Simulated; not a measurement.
Species: Ta II. Configuration: [Xe] 4f14 5d3 6s1. Calculated with a radial shooting solver on a logarithmic mesh with Libxc functionals: Dirac Kohn-Sham, PBE, spin-unpolarised, spherical densities, point nucleus; open shells are shared between the two j in proportion to 2j + 1.

Normalised radial functions P(r) = r R(r) (large component), r in bohr:

r            5p1/2   4f7/2
0.0009298   0.0053  0.0000
0.00126     0.0073  0.0000
0.001708    0.0103  0.0000
0.002314    0.0146  0.0000
0.003137    0.0212  0.0000
0.004251    0.0310  0.0000
0.005761    0.0456  0.0000
0.007808    0.0672  0.0000
0.01058     0.0977  0.0001
0.01434     0.1384  0.0003
0.01944     0.1872  0.0008
0.02634     0.2342  0.0024
0.0357      0.2573  0.0068
0.04838     0.2204  0.0185
0.06557     0.0891  0.0474
0.08887    -0.1289  0.1124
0.1204     -0.3305  0.2419
0.1632     -0.3272  0.4619
0.2212     -0.0081  0.7650
0.2998      0.4243  1.0736
0.4063      0.5085  1.2530
0.5507      0.0227  1.2038
0.7463     -0.6778  0.9596
1.011      -1.0439  0.6406
1.371      -0.8957  0.3557
1.858      -0.4970  0.1604
2.518      -0.1785  0.0567
3.412      -0.0386  0.0146
4.625      -0.0043  0.0024
6.268      -0.0002  0.0002
8.495      0.0000  0.0000

5p1/2: eigenvalue -52.898 eV, 3 radial nodes at r = 0.0750, 0.222, 0.556 bohr, <r> = 1.22 bohr, 90 % of the charge inside 1.79 bohr. 4f7/2: eigenvalue -30.952 eV, 0 radial nodes, <r> = 0.645 bohr, 90 % of the charge inside 1.08 bohr.

The calculation behind this took 0.26 s of wall time on one thread (processor not recorded).
